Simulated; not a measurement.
K, 19 electrons, occupied as [Ar] 4s1 (the NIST ground configuration). All-electron calculation, scalar-relativistic Kohn-Sham, r2SCAN, spin-polarised, spherical densities, finite nucleus; open shells are filled with parallel spins first; meta-GGA in the generalised Kohn-Sham scheme; Fermi nuclear charge, rms radius 3.4349 fm. Program: a radial shooting solver on a logarithmic mesh with Libxc functionals.

Normalised radial functions P(r) = r R(r), r in bohr:

r         3s down  3p down    4s up
0.006056   0.0872   0.0025   0.0191
0.008013   0.1107   0.0043   0.0243
0.01052    0.1379   0.0071   0.0302
0.01392    0.1698   0.0119   0.0372
0.01841    0.2042   0.0199   0.0447
0.02417    0.2364   0.0324   0.0518
0.03198    0.2622   0.0524   0.0574
0.04231    0.2703   0.0831   0.0592
0.05554    0.2483   0.1263   0.0543
0.07348    0.1803   0.1869   0.0393
0.09723    0.0558   0.2626   0.0119
0.1276    -0.1158   0.3424  -0.0258
0.1689    -0.3127   0.4100  -0.0689
0.2234    -0.4626   0.4277  -0.1010
0.2933    -0.4766   0.3553  -0.1023
0.388     -0.2852   0.1578  -0.0571
0.5134     0.1048  -0.1536   0.0316
0.6739     0.5607  -0.5032   0.1294
0.8917     0.9078  -0.7922   0.1865
1.18       0.9664  -0.8918   0.1491
1.549      0.7571  -0.7801   0.0164
2.049      0.4357  -0.5330  -0.1701
2.711      0.1796  -0.2787  -0.3501
3.558      0.0513  -0.1120  -0.4698
4.708      0.0081  -0.0298  -0.4797
6.23       0.0005  -0.0043  -0.3687
8.177      0.0000  -0.0003  -0.2075
10.82      0.0000  0.0000  -0.0774
14.32      0.0000  0.0000  -0.0181

3s down: eigenvalue -36.714 eV, 2 radial nodes at r = 0.107, 0.481 bohr, <r> = 1.27 bohr, 90 % of the charge inside 1.92 bohr. 3p down: eigenvalue -19.393 eV, 1 radial node at r = 0.452 bohr, <r> = 1.43 bohr, 90 % of the charge inside 2.23 bohr. 4s up: eigenvalue -2.595 eV, 3 radial nodes at r = 0.107, 0.470, 1.59 bohr, <r> = 4.97 bohr, 90 % of the charge inside 7.43 bohr.

Cost: the run behind this took 0.17 s of wall time on one thread of Arm Neoverse V2. The host was shared with other jobs, which can slow a run.
